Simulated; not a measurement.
Gas-phase electronic energies from the program, PBE0-D4/def2-TZVP geometries. CCSD(T)/CBS adds triple-zeta CCSD(T) − MP2 to the extrapolated MP2 energy (def2 sets, frozen cores). This one scheme is used for every species. Functionals use def2-TZVPP. def2 core potentials past Kr. For I outer-core shells are correlated without core-valence functions, which leaves a few kJ/mol of doubt a bond. One conformer a species, not always the lowest.

Consider the ligand exchange at the Al–C bond: `C#CO[CH2][AlH][OH]` + HI → `[OH][AlH][I]` + `C#COC`.

`C#CO[CH2][AlH][OH]`:

Cartesian coordinates in Å:
```
C -0.880 1.455 -0.832
C -0.357 0.509 -1.387
O 0.261 -0.537 -1.757
C 0.921 -1.055 -0.497
Al 0.255 0.251 0.920
O -0.980 -0.262 1.977
H -1.390 2.344 -0.545
H 1.990 -1.049 -0.715
H 0.589 -2.092 -0.418
H 1.213 1.374 1.482
H -1.621 -0.939 1.773
```

HI:

```xyz
2

I     0.722   -0.026    0.356
H    -0.722    0.026   -0.356
```

`[OH][AlH][I]`:

Cartesian coordinates in Å:
```
O 1.184 -0.075 -0.619
Al -0.165 -0.292 0.368
I -2.116 1.206 0.110
H 1.249 0.605 -1.289
H -0.152 -1.443 1.430
```

`C#COC`:

Cartesian coordinates in Å:
```
C -1.917 0.156 0.805
C -0.820 -0.282 0.597
O 0.356 -0.776 0.393
C 1.163 -0.036 -0.531
H -2.892 0.531 1.000
H 0.677 -0.001 -1.508
H 2.108 -0.570 -0.598
H 1.325 0.977 -0.158
```

| level | ΔE (kJ/mol) | difference from CCSD(T)/CBS |
| --- | --- | --- |
| BLYP-D4 | -143.0 | 7.6 |
| B97M-V | -139.9 | 10.7 |
| PBE0-D4 | -145.4 | 5.2 |
| ωB97X-V | -145.2 | 5.4 |
| ωB97M-V | -143.1 | 7.5 |
| B2PLYP | -156.2 | -5.6 |
| BLYP | -153.3 | -2.7 |
| r2SCAN0 | -150.8 | -0.2 |
| MP2/def2-SVP | -161.2 | -10.6 |
| CCSD(T)/def2-SVP | -155.2 | -4.6 |
| HF/def2-TZVPP | -184.8 | -34.2 |
| CCSD/def2-TZVPP | -151.8 | -1.2 |
| CCSD(T)/def2-TZVPP | -145.2 | 5.4 |
| SCS-MP2/def2-QZVPP | -157.9 | -7.3 |
| HF/CBS(def2) | -183.7 | -33.1 |
| MP2/CBS(def2) | -159.6 | -9.0 |
| CCSD(T)/CBS | -150.6 | 0 |

Largest T1 diagnostic among the species: 0.014.

At CCSD(T), def2-SVP lies −4.6 kJ/mol from the extrapolated value and def2-TZVPP +5.4 kJ/mol. From PBE to PBE0 (25 % exact exchange), in def2-TZVPP and without D4, ΔE moves by −7.3 kJ/mol. The D4 term adds +7.5 kJ/mol with B3LYP and +4.1 kJ/mol with PBE0; it sums over pairs of atoms, weighted by their polarisabilities, and B3LYP, whose exchange is more repulsive, gets the larger term.

B3LYP here is the variant with VWN-RPA as its local correlation; programs differ in this.

CCSD(T)/CBS has its own doubt, a few kJ/mol and more with outer-core shells, so smaller differences from it don't rank the levels.

Wall-clock times of runs on species here (2 to 11 atoms): BLYP-D4/def2-TZVPP single point (4 runs), 0.3 to 2.6 s each on 2 to 4 threads; CCSD(T)/def2-SVP single point (4 runs), 0.35 to 6.5 s each on 2 to 4 threads; B97M-V/def2-TZVPP single point (4 runs), 0.9 to 8.5 s each on 2 to 4 threads; MP2/def2-QZVPP single point (2 runs), 6 to 21 s each on 2 to 4 threads; CCSD(T)/def2-QZVPP single point (2 runs), 2.6 to 71 s each on 2 threads, plus one NVIDIA H100 GPU for one of the runs; CCSD(T)/def2-TZVPP single point (4 runs), 0.8 s to 2.8 min each on 2 to 4 threads. The processor was Intel Xeon Platinum 8375C (where recorded). Some hosts and some GPUs were shared with other jobs. The program was a development build.
